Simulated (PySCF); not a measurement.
1-chlorobutane (C4H9Cl), SMILES CCCCCl. Atoms are numbered in the order given.

```xyz
14

C     -2.7789    -0.0771    -0.0134
C     -1.3170    -0.4275    -0.2888
C     -0.4165     0.8040    -0.4156
C      1.0509     0.4944    -0.6717
Cl     1.8156    -0.4038     0.7050
H     -3.2089     0.5473    -0.8247
H     -2.8841     0.4943     0.9325
H     -3.4063    -0.9864     0.0756
H     -0.9185    -1.0719     0.5233
H     -1.2404    -1.0307    -1.2211
H     -0.4990     1.4299     0.4999
H     -0.7675     1.4423    -1.2589
H      1.6454     1.4183    -0.8057
H      1.1832    -0.1421    -1.5694
```

Geometry optimised at PBE-D3(BJ)/def2-SVP. The values are those of a single conformer.

All values below come from B3LYP/def2-TZVP in PySCF.

ESP charges are fitted to the potential on shells at 1.4 to 2.0 van der Waals radii. Atomic charges (e):

```json
[
 {"atom": "C1", "ESP fit": "-0.51", "Mulliken": "-0.33", "IAO": "-0.40", "meta-Löwdin": "-0.31"},
 {"atom": "C2", "ESP fit": "0.24", "Mulliken": "-0.17", "IAO": "-0.24", "meta-Löwdin": "-0.18"},
 {"atom": "C3", "ESP fit": "0.06", "Mulliken": "-0.16", "IAO": "-0.24", "meta-Löwdin": "-0.18"},
 {"atom": "C4", "ESP fit": "-0.33", "Mulliken": "-0.11", "IAO": "-0.21", "meta-Löwdin": "-0.14"},
 {"atom": "Cl5", "ESP fit": "-0.16", "Mulliken": "-0.18", "IAO": "-0.13", "meta-Löwdin": "-0.15"},
 {"atom": "H6", "ESP fit": "0.11", "Mulliken": "0.10", "IAO": "0.13", "meta-Löwdin": "0.10"},
 {"atom": "H7", "ESP fit": "0.11", "Mulliken": "0.11", "IAO": "0.13", "meta-Löwdin": "0.10"},
 {"atom": "H8", "ESP fit": "0.13", "Mulliken": "0.11", "IAO": "0.14", "meta-Löwdin": "0.11"},
 {"atom": "H9", "ESP fit": "-0.01", "Mulliken": "0.11", "IAO": "0.14", "meta-Löwdin": "0.11"},
 {"atom": "H10", "ESP fit": "-0.02", "Mulliken": "0.08", "IAO": "0.12", "meta-Löwdin": "0.09"},
 {"atom": "H11", "ESP fit": "0.04", "Mulliken": "0.09", "IAO": "0.13", "meta-Löwdin": "0.10"},
 {"atom": "H12", "ESP fit": "0.02", "Mulliken": "0.09", "IAO": "0.13", "meta-Löwdin": "0.10"},
 {"atom": "H13", "ESP fit": "0.17", "Mulliken": "0.13", "IAO": "0.16", "meta-Löwdin": "0.13"},
 {"atom": "H14", "ESP fit": "0.15", "Mulliken": "0.12", "IAO": "0.15", "meta-Löwdin": "0.12"}
]
```

Computed Mayer and Wiberg (Löwdin basis) orders of the bonds:
```
bond    Mayer  Wiberg
------  -----  ------
C1–C2    0.97    1.30
C2–C3    0.98    1.22
C3–C4    0.98    1.29
C4–Cl5   1.05    1.57
C1–H6    0.97    0.91
C1–H7    0.97    0.91
C1–H8    0.98    0.91
C2–H9    0.96    0.84
C2–H10   0.96    0.85
C3–H11   0.96    0.84
C3–H12   0.95    0.83
C4–H13   0.97    0.89
C4–H14   0.97    0.89
```
